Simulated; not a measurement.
Q: The mean radii <r> (bohr) of the occupied orbitals of an atom or ion are listed with their occupations. All-electron calculation, Dirac Kohn-Sham, BLYP, spin-unpolarised, spherical densities, finite nucleus; Fermi nuclear charge, rms radius of each element as measured or else 0.836 A^(1/3) + 0.57 fm. Program: a radial shooting solver on a logarithmic mesh with Libxc functionals.

| orbital | occ. | <r> |
|---|---|---|
| 1s1/2 | 2 | 0.01260 |
| 2s1/2 | 2 | 0.05203 |
| 2p1/2 | 2 | 0.04176 |
| 2p3/2 | 4 | 0.05270 |
| 3s1/2 | 2 | 0.1358 |
| 3p1/2 | 2 | 0.1271 |
| 3p3/2 | 4 | 0.1467 |
| 3d3/2 | 4 | 0.1260 |
| 3d5/2 | 6 | 0.1317 |
| 4s1/2 | 2 | 0.2937 |
| 4p1/2 | 2 | 0.2909 |
| 4p3/2 | 4 | 0.3288 |
| 4d3/2 | 4 | 0.3234 |
| 4d5/2 | 6 | 0.3344 |
| 4f5/2 | 6 | 0.3189 |
| 4f7/2 | 8 | 0.3243 |
| 5s1/2 | 2 | 0.6016 |
| 5p1/2 | 2 | 0.6213 |
| 5p3/2 | 4 | 0.7009 |
| 5d3/2 | 4 | 0.7709 |
| 5d5/2 | 6 | 0.7982 |
| 6s1/2 | 2 | 1.309 |
| 6p1/2 | 2 | 1.451 |
| 6p3/2 | 4 | 1.697 |
| 5f5/2 | 6 | 1.132 |
| 5f7/2 | 1 | 1.165 |
| 7s1/2 | 1 | 3.413 |
| 6d3/2 | 2 | 2.584 |

Name the element and its charge. Open shells, if any, fill j = l - 1/2 first.

A: Z = 97, berkelium, charge +1: Bk+ in [Rn] 5f7 6d2 7s1. The 1s radius gives Z: for a bare nucleus <r> = (2 gamma + 1)/(2Z) with gamma = sqrt(1 - (Z/c)^2), 0.01244 bohr for Z = 97, and screening makes it slightly larger (0.01260 here). The occupations add up to 96, and the charge is Z minus that.

Timing: the run behind this needed 0.29 s (wall time) on one thread (processor not recorded).
